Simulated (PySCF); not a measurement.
C5H4F2O, SMILES O=C1C=CCC1(F)F. Heavy atoms are numbered as in [O:1]=[C:2]1[CH:3]=[CH:4][CH2:5][C:6]1([F:7])[F:8]. Hydrogens are named by the atom that carries them.

Geometry: PBE0-D3(BJ)/def2-SVP. The structure was generated by enumeration, and PubChem lists no compound with its InChIKey, so it may never have been made. The values are those of a single conformer.

Level of theory: ωB97X/def2-TZVP (PySCF).

ESP charges are fitted to the potential on shells at 1.4 to 2.0 van der Waals radii. Atomic charges (e), one atom of each kind:

```
atom      Löwdin  meta-Löwdin  Mulliken    IAO  ESP fit
--------  ------  -----------  --------  -----  -------
O1          0.17          ___     -0.29  -0.39    -0.47
C2         -0.29         0.35      0.16   0.36     0.58
C3 (CH)    -0.12        -0.18     -0.20  -0.22    -0.39
C4 (CH)    -0.09          ___     -0.13  -0.08    -0.07
C5 (CH2)   -0.19        -0.24     -0.22  -0.31    -0.21
C6         -0.47          ___      0.44   0.55     0.38
F7          0.19          ___     -0.19  -0.30    -0.22
H on C3     0.15         0.14      0.17   0.17     0.21
H on C4     0.15          ___      0.16   0.16     0.16
H on C5     0.16         0.14      0.14   0.17     0.13
```

Problem. Some entries are withheld; supply them. (An estimate is asked for; the answer gives what the named calculation found.)

Solution. 
- O1, meta-Löwdin: -0.38
- C4 (CH), meta-Löwdin: -0.05
- C6, meta-Löwdin: 0.53
- F7, meta-Löwdin: -0.29
- H on C4, meta-Löwdin: 0.13

Problem. Give the Mayer and Wiberg (Löwdin basis) orders of the bonds. (Estimate from the structure and the level; the computed values follow.)

Solution. 
```tsv
bond	Mayer	Wiberg
O1–C2	2.10	2.70
C2–C3	1.04	1.21
C3–C4	1.78	1.92
C4–C5	1.02	1.19
C2–C6	0.92	0.98
C5–C6	0.96	1.12
C6–F7	1.09	1.71
C6–F8	1.09	1.71
```
